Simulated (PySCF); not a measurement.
Someone meant to run BHANDHLYP/6-31G, TDA in PySCF on B₂Cl₃, doublet, geometry from GFN2-xTB.

PySCF was given this input:
```python
from pyscf import gto, scf, dft, tdscf

mol = gto.Mole()
mol.atom = '''
    Cl    2.643805   -0.421337   -0.066504
    B     1.047051   -0.166866   -0.026338
    B    -0.476968    0.076013    0.011998
    Cl   -1.169138    1.707000    0.045797
    Cl   -1.642338   -1.258941    0.024925
'''
mol.basis = '6-31g'
mol.charge = 0
mol.spin = 1
mol.verbose = 4
mol.build()

mf = dft.UKS(mol)
mf.xc = 'bhandhlyp'
mf.kernel()
td = mf.TDA()
td.nstates = 5
td.max_cycle = 1
td.kernel()
td.analyze()
```

Output, abridged:

```
wfnsym = None
conv_tol = 1e-05
eigh lindep = 1e-12
eigh level_shift = 0
eigh max_cycle = 1

TD-SCF states [0, 1, 2, 3, 4] not converged.
Excitation energies (eV)
[1.5272063  5.06935659 5.08479959 5.70511272 6.05025912]

** Excitation energies and oscillator strengths **
Excited State   1:      1.52721 eV    811.84 nm  f=0.0000
      31a ->   32a      1.00000
Excited State   2:      5.06936 eV    244.58 nm  f=0.0000
      30b ->   31b      1.00000
Excited State   3:      5.08480 eV    243.83 nm  f=0.0029
      28b ->   31b      1.00000
Excited State   4:      5.70511 eV    217.32 nm  f=0.1280
      29b ->   31b     -1.00000
Excited State   5:      6.05026 eV    204.92 nm  f=0.4919
      31a ->   33a      1.00000

** Transition electric dipole moments (AU) **
state          X           Y           Z        Dip. S.      Osc.
  1         0.0000     -0.0000      0.0000      0.0000      0.0000
  2         0.0000      0.0000      0.0001      0.0000      0.0000
  3        -0.0036      0.0016     -0.1528      0.0234      0.0029
  4        -0.1507     -0.9449     -0.0066      0.9156      0.1280
  5        -1.7984      0.2866      0.0452      3.3183      0.4919

** Transition velocity dipole moments (imaginary part, AU) **
state          X           Y           Z        Dip. S.      Osc.
  1         0.0000     -0.0000     -0.0000      0.0000      0.0000
  2         0.0000     -0.0000      0.0000      0.0000      0.0000
  3        -0.0010      0.0004     -0.0412      0.0017      0.0061
  4        -0.0195     -0.1225     -0.0009      0.0154      0.0490
  5        -0.2799      0.0446      0.0070      0.0804      0.2410

** Transition magnetic dipole moments (imaginary part, AU) **
state          X           Y           Z
  1         0.7521     -0.1199     -0.0189
  2         0.2263     -0.0359     -0.0057
  3        -0.0711     -0.4465     -0.0031
  4        -0.0006      0.0003     -0.0238
  5         0.0000     -0.0000     -0.0000
```

Task: Find the mistake and give the fix.

Result: td.max_cycle is too small. The run doesn't converge: `TD-SCF states [0, 1, 2, 3, 4] not converged.`. Mend: leave the default.
```diff
 td.nstates = 5
-td.max_cycle = 1
 td.kernel()
```
The mended run converges all five states, at 1.377, 4.886, 4.971, 5.367 and 5.478 eV. The ground-state SCF energy, -1430.18701 Eh, is the same in both runs.
